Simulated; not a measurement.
Polarisabilities and homonuclear dispersion coefficients (atomic units). Level of theory: scalar-relativistic Kohn-Sham, PBE, spin-unpolarised, spherical densities, finite nucleus; Fermi nuclear charge, rms radius of each element as measured or else 0.836 A^(1/3) + 0.57 fm (a radial shooting solver on a logarithmic mesh with Libxc functionals). Response by self-consistent Sternheimer equations with the Hartree and adiabatic LDA kernel, the relativistic mass of each level held fixed and spin-orbit coupling left out. For heavy and open-shell atoms this level of theory can miss by tens of per cent. "Uncoupled" leaves out the induced potential. Quadrupole and octupole values are given only where no p, d or f shell is open.

species      configuration  alpha1 (bohr^3)  alpha1, uncoupled  alpha2 (bohr^5)  alpha3 (bohr^7)     C6      C8  recommended alpha1
Pr            [Xe] 4f3 6s2            206.6              331.8                -                -   3557       -          216 +/- 20
Co3+              [Ar] 3d6            1.950              2.413                -                -  4.717       -                   -
Sn       [Kr] 4d10 5s2 5p2            66.98              98.24                -                -  734.8       -            53 +/- 6
Ra+               [Rn] 7s1            98.91              138.2             2663            35930   1111  110000                   -
S+            [Ne] 3s2 3p3            11.37              18.14                -                -  56.69       -                   -
Ti            [Ar] 3d2 4s2            96.80              187.4                -                -   1104       -           87 +/- 10

Recommended values: Schwerdtfeger and Nagle, table of static dipole polarisabilities (2023 update), measured or computed.

Beside tabulated values, note that spin-unpolarised runs miss the spin-polarisation part of the exchange energy of open shells.

Timing: 6 timed runs behind this needed 0.32 to 1.2 s of wall time each (median 0.66 s), on one thread (processor not recorded).
